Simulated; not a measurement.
Species: F. Configuration: [He] 2s2 2p5. All-electron calculation, non-relativistic Kohn-Sham, OLYP, spin-unpolarised, spherical densities, point nucleus. Program: a radial shooting solver on a logarithmic mesh with Libxc functionals.

Normalised radial functions P(r) = r R(r), r in bohr:

| r | 2p |
|---|---|
| 0.01168 | 0.0027 |
| 0.01449 | 0.0042 |
| 0.01784 | 0.0062 |
| 0.02197 | 0.0093 |
| 0.02727 | 0.0140 |
| 0.03357 | 0.0206 |
| 0.04167 | 0.0306 |
| 0.0513 | 0.0445 |
| 0.06316 | 0.0641 |
| 0.07839 | 0.0927 |
| 0.09652 | 0.1303 |
| 0.1198 | 0.1825 |
| 0.1475 | 0.2476 |
| 0.1816 | 0.3286 |
| 0.2254 | 0.4290 |
| 0.2775 | 0.5378 |
| 0.3416 | 0.6521 |
| 0.424 | 0.7653 |
| 0.522 | 0.8527 |
| 0.6479 | 0.9029 |
| 0.7977 | 0.8997 |
| 0.9821 | 0.8425 |
| 1.219 | 0.7331 |
| 1.501 | 0.5955 |
| 1.848 | 0.4476 |
| 2.293 | 0.3062 |
| 2.823 | 0.1957 |
| 3.504 | 0.1107 |
| 4.314 | 0.0554 |

2p: eigenvalue -11.103 eV, 0 radial nodes, <r> = 1.10 bohr, 90 % of the charge inside 1.95 bohr.

The calculation behind this took 0.04 s of wall time on one thread (processor not recorded).
